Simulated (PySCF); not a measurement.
C$_{2}$H$_{5}$I, charge -2, singlet, at the geometry of the source list (a state made from the parent by changing its charge) (all electrons, no relativity) (in this run its highest filled SCF level lies above zero, so its values depend strongly on the basis, on diffuse functions most of all); PBE0/6-311G** run with PySCF.

Here is a job for PySCF.
```python
from pyscf import gto, scf, dft

mol = gto.Mole()
mol.atom = '''
    C    -0.77360000    0.27010000    0.08430000
    C     0.54870000   -0.42420000   -0.14430000
    I     2.22910000    0.84980000    0.34860000
    H    -0.88870000    0.55950000    1.12690000
    H    -1.58520000   -0.40850000   -0.17680000
    H    -0.85900000    1.16230000   -0.53280000
    H     0.64940000   -1.30750000    0.48120000
    H     0.67930000   -0.70150000   -1.18710000
'''
mol.basis = '6-311g**'
mol.charge = -2
mol.verbose = 4
mol.build()

mf = dft.RKS(mol)
mf.xc = 'pbe0'
mf.kernel()
```

Task: Predict the main parts of the log of this PySCF run.

Result: 
```
PySCF version 2.14.0

[INPUT] verbose = 4
[INPUT] num. atoms = 8
[INPUT] num. electrons = 72
[INPUT] charge = -2
[INPUT] spin (= nelec alpha-beta = 2S) = 0
[INPUT] symmetry False subgroup None
[INPUT] Mole.unit = angstrom
[INPUT] Symbol           X                Y                Z      unit          X                Y                Z       unit  Magmom
[INPUT]  1 C     -0.773600000000   0.270100000000   0.084300000000 AA   -1.461892129964   0.510415026245   0.159303912301 Bohr   0.0
[INPUT]  2 C      0.548700000000  -0.424200000000  -0.144300000000 AA    1.036892724549  -0.801621822040  -0.272687479775 Bohr   0.0
[INPUT]  3 I      2.229100000000   0.849800000000   0.348600000000 AA    4.212388504268   1.605889260655   0.658758527023 Bohr   0.0
[INPUT]  4 H     -0.888700000000   0.559500000000   1.126900000000 AA   -1.679399606901   1.057301766694   2.129532369772 Bohr   0.0
[INPUT]  5 H     -1.585200000000  -0.408500000000  -0.176800000000 AA   -2.995593852661  -0.771953121885  -0.334103578823 Bohr   0.0
[INPUT]  6 H     -0.859000000000   1.162300000000  -0.532800000000 AA   -1.623274741001   2.196428674582  -1.006846079168 Bohr   0.0
[INPUT]  7 H      0.649400000000  -1.307500000000   0.481200000000 AA    1.227188145293  -2.470816907869   0.909336211141 Bohr   0.0
[INPUT]  8 H      0.679300000000  -0.701500000000  -1.187100000000 AA    1.283690956417  -1.325642876382  -2.243293882471 Bohr   0.0

nuclear repulsion = 214.748207360577
number of shells = 60
number of NR pGTOs = 188
number of NR cGTOs = 128
basis = 6-311g**
ecp = {}

******** <class 'pyscf.dft.rks.RKS'> ********
method = RKS
initial guess = minao
damping factor = 0
level_shift factor = 0
DIIS = <class 'pyscf.scf.diis.CDIIS'>
diis_start_cycle = 1
diis_space = 8
diis_damp = 0
SCF conv_tol = 1e-09
SCF conv_tol_grad = None
SCF max_cycles = 50
direct_scf = True
direct_scf_tol = 1e-13
XC library pyscf.dft.libxc version 7.1.2
    S. Lehtola, C. Steigemann, M. J. T. Oliveira, and M. A. L. Marques,  SoftwareX 7, 1–5 (2018)
XC functionals = pbe0
    C. Adamo and V. Barone,  J. Chem. Phys. 110, 6158 (1999)
    M. Ernzerhof and G. E. Scuseria,  J. Chem. Phys. 110, 5029 (1999)
radial grids:
    Treutler-Ahlrichs [JCP 102, 346 (1995); DOI:10.1063/1.469408] (M4) radial grids

becke partition: Becke, JCP 88, 2547 (1988); DOI:10.1063/1.454033
pruning grids: <function nwchem_prune>
grids dens level: 3
symmetrized grids: False
atomic radii adjust function: <function treutler_atomic_radii_adjust>
small_rho_cutoff = 0
Set gradient conv threshold to 3.16228e-05
Initial guess from minao.
tot grids = 99240
init E= -6960.75974301051
  HOMO = -0.0734616616701262  LUMO = 0.0294642209207672  gap/eV = 2.80076
cycle= 1 E= -6997.57827600372  delta_E= -36.8  |g|= 6.15  |ddm|= 5.15
  HOMO = 0.392973974665417  LUMO = 0.442934695288895  gap/eV = 1.35950
cycle= 2 E= -6997.09580454406  delta_E= 0.482  |g|= 2.32  |ddm|= 16.1
  HOMO = 0.106217462995118  LUMO = 0.279388777651598  gap/eV = 4.71223
cycle= 3 E= -6997.01455369445  delta_E= 0.0813  |g|=  1.9  |ddm|= 15.9
  HOMO = 0.314939918322364  LUMO = 0.3720248490957  gap/eV = 1.55336
cycle= 4 E= -6997.92957305523  delta_E= -0.915  |g|= 0.306  |ddm|= 5.28
  HOMO = 0.31561248916766  LUMO = 0.356664082604687  gap/eV = 1.11707
cycle= 5 E= -6997.9490154114  delta_E= -0.0194  |g|= 0.107  |ddm|= 3.31
  HOMO = 0.309857177450195  LUMO = 0.370703158505528  gap/eV = 1.65570
cycle= 6 E= -6997.95226995532  delta_E= -0.00325  |g|= 0.0652  |ddm|= 1.16
  HOMO = 0.310830841678774  LUMO = 0.369572343962054  gap/eV = 1.59844
cycle= 7 E= -6997.9534708824  delta_E= -0.0012  |g|= 0.0212  |ddm|= 0.625
  HOMO = 0.30887178841452  LUMO = 0.370116937455645  gap/eV = 1.66657
cycle= 8 E= -6997.95359791479  delta_E= -0.000127  |g|= 0.00413  |ddm|= 0.119
  HOMO = 0.308395545868684  LUMO = 0.370003063832315  gap/eV = 1.67643
cycle= 9 E= -6997.95360361855  delta_E= -5.7e-06  |g|= 0.00236  |ddm|= 0.0401
  HOMO = 0.308410642569493  LUMO = 0.370055007333087  gap/eV = 1.67743
cycle= 10 E= -6997.95360527574  delta_E= -1.66e-06  |g|= 0.000787  |ddm|= 0.018
  HOMO = 0.308344474976649  LUMO = 0.370032452606303  gap/eV = 1.67862
cycle= 11 E= -6997.95360552179  delta_E= -2.46e-07  |g|= 0.00012  |ddm|= 0.0105
  HOMO = 0.308347283321215  LUMO = 0.370031664310127  gap/eV = 1.67852
cycle= 12 E= -6997.95360553121  delta_E= -9.42e-09  |g|= 6.1e-05  |ddm|= 0.00244
  HOMO = 0.308353459969078  LUMO = 0.37002866135398  gap/eV = 1.67827
cycle= 13 E= -6997.95360553277  delta_E= -1.56e-09  |g|= 1.91e-05  |ddm|= 0.0005
  HOMO = 0.308352672635109  LUMO = 0.370028364005776  gap/eV = 1.67828
cycle= 14 E= -6997.95360553308  delta_E= -3.08e-10  |g|= 7.31e-06  |ddm|= 0.000641
  HOMO = 0.308354012095589  LUMO = 0.370028441175095  gap/eV = 1.67825
Extra cycle  E= -6997.95360553305  delta_E= 2.46e-11  |g|= 1.13e-05  |ddm|= 8.09e-05
converged SCF energy = -6997.95360553305
```
